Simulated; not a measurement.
Reaction (ligand exchange at a Zn–O bond): `C[O][Zn][Cl]` + CH₃SH → `C[S][Zn][Cl]` + CH₃OH

Gas-phase electronic energies from the program, PBE0-D4/def2-TZVP geometries. CCSD(T)/CBS adds triple-zeta CCSD(T) − MP2 to the extrapolated MP2 energy (def2 sets, frozen cores). This one scheme is used for every species. Functionals use def2-TZVPP. Scalar relativity is left out up to krypton. Each species was taken in one conformer, which may not be the lowest.

**Question.** Is it downhill or uphill in electronic energy at CCSD(T)/CBS, and by how much? (An estimate is asked.)

**Answer.** The calculation gave: Downhill: ΔE = -0.60 eV.

**Question.** What do these levels give: LDA (SPW92), r2SCAN-D4, B97M-V, r2SCANh-D4, r2SCAN0-D4, BHLYP-D4, ωB97X-V, PBE0, RPA@PBE/def2-TZVPP, CCSD/def2-SVP, CCSD(T)/def2-SVP, SCS-MP2/def2-QZVPP? (Best estimate.)

**Answer.** The program gave: LDA (SPW92) -0.61, r2SCAN-D4 -0.61, B97M-V -0.58, r2SCANh-D4 -0.63, r2SCAN0-D4 -0.65, BHLYP-D4 -0.62, ωB97X-V -0.57, PBE0 -0.66, RPA@PBE/def2-TZVPP -0.47, CCSD/def2-SVP -0.45, CCSD(T)/def2-SVP -0.45, SCS-MP2/def2-QZVPP -0.55 eV.

Largest T1 diagnostic among the species: 0.015.

Leaving LDA and LC-ωPBE aside and taking each functional with its dispersion term where it has one, the values, not all of them listed here, spread over 0.13 eV, from HSE06-D4 to CAM-B3LYP-D4. From r2SCAN to r2SCAN0 (25 % exact exchange), in def2-TZVPP and without D4, ΔE moves by −0.05 eV. In def2-TZVPP, CCSD(T) changes the Hartree–Fock value by +0.06 eV (the triples alone add −0.00 eV) and MP2 changes it by +0.04 eV.

Wall-clock times of runs on species here (6 to 7 atoms): CCSD(T)/def2-SVP single point (2 runs), 0.2 to 0.55 s each; B3LYP-D4/def2-TZVPP single point (4 runs), 0.5 to 2.8 s each; CCSD(T)/def2-TZVPP single point (2 runs), 1.4 to 6.5 s each; CCSD(T)/def2-QZVPP single point (2 runs), 14 to 87 s each. They ran on 2 to 4 threads of AMD EPYC 7R43 or Intel Xeon 6975P-C (where recorded). Some hosts were shared, and the program was a development build.
